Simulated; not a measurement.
The nuclear charge of neutral nobelium is varied continuously with 102 electrons held in [Rn] 5f14 7s2. All-electron calculation, Dirac Kohn-Sham, LDA (Slater exchange, Perdew-Wang correlation), spin-unpolarised, spherical densities, point nucleus. Program: a radial shooting solver on a logarithmic mesh with Libxc functionals. By the Hellmann-Feynman theorem dE/dZ = E(electron-nucleus)/Z, the electronic potential at the nucleus.

Z       E (hartree)  E(electron-nucleus)/Z (hartree)   HOMO  e(HOMO) (eV)  <r> HOMO (bohr)
101.75  -36553.9540                         -958.327  5f7/2        -1.886            1.117
102     -36794.1342                         -963.118  7s1/2        -4.365            3.707
102.25  -37035.5150                         -967.932  7s1/2        -6.049            3.534
102.5   -37278.1023                         -972.770  7s1/2        -7.851            3.388
102.75  -37521.9025                         -977.635  7s1/2        -9.760            3.262
103     -37766.9222                         -982.527  7s1/2       -11.768            3.152

The central difference of E at Z = 102 is -963.122 hartree, to compare with the third column; the second derivative is -19.2 hartree.

Timing: 6 timed runs behind this took 0.28 to 0.42 s of wall time each (median 0.3 s), on one thread (processor not recorded).
